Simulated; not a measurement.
A nudged elastic band was laid between two geometries of AlClF$_{2}$H$_{2}$OSn (8 atoms, charge 0, multiplicity 1).

Method: RKS PBE-D4/def2-SVP.

```yaml
movable_images: 7
climbing_image: yes
spring: 5.0 eV/Å²
optimiser: quadratic models (default)
start_path: through a guess of the saddle point
force_threshold: 0.05 eV/Å
iteration_limit: 60
end_points: relaxed
```

Image 0:

```xyz
8
Properties=species:S:1:pos:R:3
O 0.505 -2.245 0.130
Al 0.993 -0.686 -0.338
F 2.511 -0.330 -0.956
Sn -0.758 1.272 -0.006
F -2.472 0.678 -0.760
Cl -1.132 1.403 2.340
H 1.044 -3.051 0.097
H -0.599 2.902 -0.562
```

Image 8:

```xyz
8
Properties=species:S:1:pos:R:3
O 0.895 -2.295 -0.084
Al 1.190 -0.642 -0.356
F 2.720 -0.153 -0.815
Sn -0.680 1.208 -0.029
F -2.331 0.330 -0.648
Cl -0.955 1.351 2.334
H 0.043 -2.680 0.176
H -0.790 2.825 -0.634
```

(1) What changes between the two ends?

(2) What energy profile does the band end with?

(3) What is the geometry of the highest image?

(4) What are the harmonic wavenumbers there?

Answers

(1) No bond is made or broken.

(2) It converged. The highest image is number 4 of 0 to 8, 8.7 kJ/mol above the first end and 7.2 kJ/mol above the last; the last end lies 1.5 kJ/mol above the first. A vibrational analysis at the climbing image gives one clearly imaginary mode, 322i cm⁻¹: a first-order saddle point.

```json
{"image": "0", "path coordinate (Å)": "0.00", "energy (kJ/mol)": "0.0"}
{"image": "1", "path coordinate (Å)": "0.25", "energy (kJ/mol)": "0.1"}
{"image": "2", "path coordinate (Å)": "0.51", "energy (kJ/mol)": "1.3"}
{"image": "3", "path coordinate (Å)": "0.76", "energy (kJ/mol)": "5.7"}
{"image": "4", "path coordinate (Å)": "1.01", "energy (kJ/mol)": "8.7"}
{"image": "5", "path coordinate (Å)": "1.23", "energy (kJ/mol)": "6.4"}
{"image": "6", "path coordinate (Å)": "1.44", "energy (kJ/mol)": "2.9"}
{"image": "7", "path coordinate (Å)": "1.65", "energy (kJ/mol)": "1.7"}
{"image": "8", "path coordinate (Å)": "1.86", "energy (kJ/mol)": "1.5"}
```

(3) 
```xyz
8
Properties=species:S:1:pos:R:3:forces:R:3
O 0.705 -2.237 0.029 -0.01 -0.01 -0.02
Al 1.104 -0.657 -0.298 0.01 0.00 0.00
F 2.649 -0.192 -0.745 -0.01 -0.01 0.00
Sn -0.688 1.269 -0.026 0.01 0.00 0.00
F -2.370 0.552 -0.752 0.00 0.00 0.00
Cl -1.080 1.461 2.316 0.00 -0.01 0.00
H 0.391 -3.142 0.054 0.01 0.01 0.02
H -0.619 2.888 -0.634 0.00 0.00 0.00
```

(4) 322i, 15, 45, 67, 124, 136, 147, 173, 219, 312, 358, 529, 568, 597, 788, 985, 1837, 3976 cm⁻¹.

Run time: 4.1 min on 2 threads of Intel(R) Xeon(R) Platinum 8488C (Sapphire Rapids), on a shared host, peak memory 0.18 GiB.
